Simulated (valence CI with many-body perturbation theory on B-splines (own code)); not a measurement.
Questions on Ac75+

Calculated by relativistic CI+MBPT: four valence electrons over a frozen Dirac-Fock core [Ne], radial functions for each j: 11 s, 11 p, 10 d, 8 f, 5 g, 2 h, with the one-electron correlation potential Σ1 (screened to all orders), the two-electron term Σ2, the three-electron term Σ3, Breit, model QED; selected single and double excitations, second order for the rest, scaled by the run's own slope (own B-spline code, finite nucleus).

The last digits are not significant, and no measured levels were compared; by estimate large intervals hold to a few tenths of a per cent, small ones and those within an open d or f shell to about a per cent. Among the levels kept, up to 590 cm⁻¹ of a level comes from second order outside the variational space, and about a tenth of that is noise between levels of different J, which matters for small intervals.

Levels are named by their leading jj configuration (3d3/2^4 stands for four electrons in 3d with j = 3/2), which in mixed levels can hold well under half, so a name can repeat and another be missing.

Rates and lifetimes use the calculated energies. Strong lines usually hold to 10 to 20 %, long lifetimes can be off by a factor of two.

Question: What is the ground level?

Answer: (3s^2 3p1/2^2) J=0, composition 68 % 3s²3p² ³P + 32 % 3s²3p² ¹S.

Question: How well does LS coupling describe the low levels?

Answer: Among the lowest 20 levels the leading LS term, summed over configurations, holds 58 % on average. For single configurations the figures are 54 % in LS and 93 % in jj coupling. Terms mix most in the J = 2 level at 1613.2 eV, where the leading one holds 26 %.

Question: What is the ionisation energy?

Answer: 10485 eV; NIST lists 10480 ± 100 eV (theoretical).

Question: Where does the other parity begin?

Answer: At (3s 3p1/2^2 3p3/2) J=2, 1100.8 eV.

Question: Name the longest-lived excited levels whose lifetime is computed, and their main decay.

Answer: (3s^2 3p1/2 3p3/2) J=2 at 881.0 eV lives 6.11 ns, mostly by E2 to (3s^2 3p1/2^2) J=0; (3s^2 3p1/2 3p3/2) J=1 at 869.8 eV lives 253 ps, mostly by M1 to (3s^2 3p1/2^2) J=0.

The run behind this took 2.2 min of wall time on one thread of Intel Xeon Platinum 8488C (Sapphire Rapids). The host was shared with other jobs.
